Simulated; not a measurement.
A set of 12 reactions (redistribution), with CCSD(T)/CBS values in kJ/mol:

```tsv
reaction	ΔE
`[NH2][Ga]([OH])[OH]` + `CO[SiH](O)C=O` → `O=[CH][Ga]([OH])[OH]` + `CO[SiH](N)O`	-24.8
`[F][AlH][SiH2]Cl` + `C[NH][Al]([OH])[SH]` → `[OH][Al]([SH])[AlH][F]` + `CN[SiH2]Cl`	3.7
`[Cl][In]([Cl])[I]` + `N[SiH3]` → `[NH2][In]([Cl])[Cl]` + `[SiH3]I`	86.0
`CC[Se]BF` + `[CH3][In]([Cl])[Cl]` → `C[Se]BF` + `C[CH2][In]([Cl])[Cl]`	16.4
`C=C[SiH2][S][GeH3]` + `N[SiH2]B(O)Cl` → `N[SiH2][S][GeH3]` + `C=C[SiH2]B(O)Cl`	-3.1
`C[O][Ti]12345678([F])([C@@H]9[C@H]1[C@H]2[C@@]3(C)[C@@H]94)[C@@H]1[C@H]5[C@H]6[C@@]7(C)[C@@H]18` + `[CH3][Bi]([F])[Cl]` → `C[C@@]12[C@H]3[C@H]4[C@H]5[C@@H]1[Ti]45321678([CH3])([F])[C@@H]2[C@H]1[C@H]6[C@@]7(C)[C@@H]28` + `C[O][Bi]([F])[Cl]`	59.2
`[CH3][GaH][CH3]` + `N=[CH][GeH2][SH]` → `[CH3][GaH][SH]` + `[CH3][GeH2][CH]=N`	-60.5
`[NH2][GeH2][Si](N)(F)F` + `C[SiH](N)O` → `N[Si](O)(F)F` + `C[SiH](N)[GeH2][NH2]`	-19.3
`[F][AlH][SiH2]Cl` + `CN[SiH2][AlH2]` → `C[NH][AlH][F]` + `[AlH2][SiH2][SiH2]Cl`	-102.5
`[F][InH][SH]` + `C[Si]1(N)[AlH][S]1` → `[CH3][InH][SH]` + `N[Si]1(F)[AlH][S]1`	-52.5
`O[SiH2][SiH2]O` + `O[B](F)[GeH3]` → `O[SiH2][SiH2][GeH3]` + `OB(O)F`	-83.2
`O[SiH](O)S[SiH2]Cl` + `F[Si](Cl)(Cl)[GeH3]` → `O[SiH](O)[Si](F)(Cl)Cl` + `Cl[SiH2][S][GeH3]`	59.4
```

Computed with an electronic-structure code on PBE0-D4/def2-TZVP structures; ΔE is electronic, products minus reactants. CCSD(T)/CBS adds triple-zeta CCSD(T) − MP2 to the extrapolated MP2 energy (def2 sets, frozen cores). This one scheme is used for every species. Functionals use def2-TZVPP. B3LYP here is the variant with VWN-RPA as its local correlation; programs differ in this. Elements past krypton have def2 core potentials. For Bi, Ga, Ge, I, In, Se, Ti outer-core shells are correlated without core-valence functions, which leaves a few kJ/mol of doubt a bond. Scalar relativity is left out up to krypton. One conformer a species, not always the lowest. Close contacts that the SMILES don't draw, and that count in the energies: Cl···Al 2.53 Å in `[AlH2][SiH2][SiH2]Cl`.

(1) Give the mean, mean absolute and largest difference (level minus CCSD(T)/CBS, kJ/mol) for: PBE0-D4, B3LYP-D4, ωB97X-V, ωB97M-V, PBE, r2SCAN, PBE0, B3LYP, HF/def2-TZVPP, MP2/def2-TZVPP, CCSD(T)/def2-TZVPP, HF/def2-QZVPP, SCS-MP2/def2-QZVPP, HF/CBS(def2). (An estimate is asked.)

The largest T1 diagnostic in the set is 0.018, for `C[O][Ti]12345678([F])([C@@H]9[C@H]1[C@H]2[C@@]3(C)[C@@H]94)[C@@H]1[C@H]5[C@H]6[C@@]7(C)[C@@H]18` (customary mark 0.02).

CCSD(T)/CBS is a level of theory with its own doubt, and the functionals carry their triple-zeta basis error, so these figures describe this set and don't rank the functionals.

Answers

(1) The calculation gave: 
```csv
level,mean,mean absolute,largest
PBE0-D4,-0.5,3.2,-10.1
B3LYP-D4,1.4,4.1,9.5
ωB97X-V,1.2,2.3,6.1
ωB97M-V,0.4,2.4,-6.9
PBE,-0.3,4.8,-10.2
r2SCAN,-0.1,4.3,11.6
PBE0,-0.5,3.3,-8.5
B3LYP,1.5,4.7,11.5
HF/def2-TZVPP,3.5,8.6,30.2
MP2/def2-TZVPP,-1.8,2.4,-7.7
CCSD(T)/def2-TZVPP,-0.9,2.0,6.1
HF/def2-QZVPP,3.5,8.5,31.0
SCS-MP2/def2-QZVPP,-0.4,2.5,-12.7
HF/CBS(def2),3.5,8.4,31.2
```

Wall times of runs on species here (4 to 33 atoms): PBE0-D4/def2-TZVPP single point (47 runs), 0.6 to 15 s each on 2 to 11 threads, plus one NVIDIA H100 GPU for 6 of the runs; wB97X-V/def2-TZVPP single point (47 runs), 1.8 to 33 s each on 2 to 11 threads, plus one NVIDIA H100 GPU for 6 of the runs; wB97M-V/def2-TZVPP single point (47 runs), 2.3 to 39 s each on 2 to 11 threads, plus one NVIDIA H100 GPU for 6 of the runs; CCSD(T)/def2-QZVPP single point (3 runs), 14 to 49 s each on 2 to 4 threads, plus one NVIDIA H100 GPU for 2 of the runs; PBE0-D4/def2-TZVP relaxation (47 runs), 4 s to 3.9 min each on 2 to 11 threads, plus one NVIDIA H100 GPU for 9 of the runs; PBE0-D4/def2-TZVP vibrational analysis (33 runs), 15 s to 10 min each on 2 to 4 threads, plus one NVIDIA H100 GPU for 4 of the runs. They ran on various AMD EPYC, Arm Neoverse and Intel Xeon processors (where recorded). Some hosts and some GPUs were shared, and the program was a development build.
